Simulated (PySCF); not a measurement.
Geometry:
```
atom   x (Å)   y (Å)   z (Å)
 Al1   0.686  -0.021   0.477
  C2   0.405  -0.053   2.406
  H3  -0.662  -0.002   2.679
  H4   0.913   0.790   2.902
  H5   0.814  -0.975   2.853
  C6   2.419  -0.002  -0.418
  H7   2.332  -0.124  -1.509
  H8   3.080  -0.803  -0.047
  H9   2.946   0.951  -0.237
 O10  -0.614   1.086  -0.440
 C11  -1.168   0.017  -0.844
 C12  -2.399   0.040  -1.681
 O13  -0.633  -1.073  -0.474
 H14  -2.439   0.961  -2.275
 H15  -3.270   0.026  -1.008
 H16  -2.444  -0.852  -2.317
```

Geometry: PBE0-D3(BJ)/def2-SVP; GIAO shifts from PySCF 2.14.0 with density-fitted response routines, gas phase, non-relativistic, averaged over equivalent atoms.

At PBE/pcSseg-1 (pcSseg-2 on Al) (190 basis functions, 32 s wall time on 1 thread of an Intel Xeon Platinum 8488C, shared host):
```json
{"atoms": "Al1", "δ (ppm)": "199.1"}
{"atoms": "C11", "δ (ppm)": "191.2"}
{"atoms": "C12", "δ (ppm)": "21.2"}
{"atoms": "C2/C6", "δ (ppm)": "-13.4"}
{"atoms": "H14/H15/H16", "δ (ppm)": "2.21"}
{"atoms": "H3/H4/H5/H7/H8/H9", "δ (ppm)": "-0.54"}
{"atoms": "O10/O13", "δ (ppm)": "341.8"}
```

δ = σ(ref) − σ, references computed at the same level: 27Al (σref 560.82) vs [Al(H2O)6]3+; 13C (σref 180.03), 1H (σref 31.20) vs TMS; H2O for 17O (σref 334.63).

Task: Predict the values at PBE0/pcSseg-1 (pcSseg-2 on Al) on the same geometry.

Result: 
| atoms | δ at PBE0/pcSseg-1 (pcSseg-2 on Al) | change |
| --- | --- | --- |
| Al1 | 196.5 | -2.6 |
| C11 | 196.9 | +5.7 |
| C12 | 21.7 | +0.5 |
| C2/C6 | -12.7 | +0.7 |
| H14/H15/H16 | 2.26 | +0.05 |
| H3/H4/H5/H7/H8/H9 | -0.53 | +0.01 |
| O10/O13 | 331.8 | -10.0 |

Chemical shifts δ = σref − σ; [Al(H2O)6]3+ for 27Al (σ = 576.18 ppm); TMS for 13C (σ = 184.41 ppm) and 1H (σ = 31.27 ppm); 17O (σ = 334.56 ppm) against H2O, all at this level.

The largest change is at O10/O13 (oxygen bonded to C, Al). Cost: 190 basis functions, 30 s wall time on 1 thread of an Intel Xeon Platinum 8488C, shared host. The order of the carbon signals is the same at both levels.

Unscaled 17O shifts of doubly bonded oxygen tend to come out too high, by tens of ppm or more. Experimental scales use liquid or dissolved standards, which lie at an offset from isolated H2O (liquid H2O: subtract about 36 ppm).
